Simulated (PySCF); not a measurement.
## Ionisation energy of Rn⁷³⁺ by level of theory

Rn⁷³⁺ [Ne] 3s2 3p1 [3p1/2^1, M_J = 1/2] → Rn⁷⁴⁺ [Ne] 3s2, as a difference of total energies. Calculation: PySCF 2.14, in an even-tempered Gaussian basis (17 s from 28 bohr⁻², ratio 2.4; 14 p from 36 bohr⁻², ratio 2.4; 4 d from 120 bohr⁻², ratio 2.6; 4 f from 180 bohr⁻², ratio 2.6); the two-component X2C-1e Hamiltonian. Correlated levels: 1s2 frozen; the 44 highest virtual spinors dropped. "Screened" scales the spin-orbit matrix elements by Boettger's factors to mimic the two-electron term; Breit and QED terms are absent.

```tsv
method	ionisation energy (eV)
GHF (spin-free)	9240.6
GMP2 (spin-free)	9241.3
GHF (screened spin-orbit)	9793.2
GMP2 (screened spin-orbit)	9793.1
```

Breit and QED terms and the two-electron picture change are absent.

The spin-free rows lack the spin-orbit shift.

For comparison: 9780 ± 90 eV (theoretical estimate listed by NIST; NIST Atomic Spectra Database, ionization energies).
